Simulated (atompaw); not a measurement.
# I (Z = 53): PAW (atompaw) pseudisation with PBEsol, scalar-relativistic reference atom.

Input for atompaw 4.2.0.5:

```
I 53
GGA-PBESOL scalarrelativistic loggrid 1500 logderivrange -15 5 501
5 5 4 0 0 0
5 1 5
0 0 0
c
c
c
v
v
c
c
v
v
c
v
2
1.25 1.00 0.85 0.90
n
n
y
-0.15
n
custom polynom vanderbiltortho gaussian
3 1 troulliermartins
0.90
1.25
0.90
1.25
1.25
1.25
PWSCFOUT
UPFDX 0.0125d0 UPFXMIN -7.d0 UPFZMESH 53.d0
END
```

Command:

```bash
atompaw < I.input > I.log
```

Resulting log (summary file):

```
[... start of the log left out ...]
   Valence                  :     -897.00171327094449

 PAW parameters:
       lmax =            2
         rc =    1.2514964770542960
        irc =         1024
   rc_shape =    1.0059665244366118
    rc_vloc =   0.85211508619440290
    rc_core =   0.90584989172548402
   Vloc: Norm-conserving Troullier-Martins with l= 3;e=   1.0000E+00
   Projector type: polynomial pseudization + Vanderbilt ortho.
   Gaussian compensation charge shape with gausstol =   1.0000E-04

 Number of basis functions     6
 No.   n  nodes  l      Energy         Cp coeff         Occ
  1    4    3    0   -0.1325403E+02  0.1534705E+01  0.2000000E+01
  2    5    4    0   -0.1282441E+01  0.6492300E+01  0.2000000E+01
  3    4    2    1   -0.9362151E+01  0.6593760E+00  0.6000000E+01
  4    5    3    1   -0.5216715E+00  0.1171931E+02  0.5000000E+01
  5    4    1    2   -0.3690350E+01  0.3523533E+01  0.1000000E+02
  6  999    2    2   -0.1500000E+00  0.9025846E-01  0.0000000E+00

 Eigenvalues of overlap operator (in the basis of projectors):
    1       -3.39394806E+01
    2        8.35417009E-02
    3        9.28320505E-01
    4        1.44310662E+00
    5        4.73714549E+02
    6        7.56737007E+02

The overlap operator has at least one negative eigenvalue!
It might be not positive definite...
Program is stopping.
This probably means that your projectors are too similar
or that your PAW basis is incomplete.
Advice: try to change your input parameters (f.i. : reference energies).
```

The run stopped because the overlap operator built from these waves and projectors is not positive definite.

The run took about 2.5 s on one core of a shared server CPU.
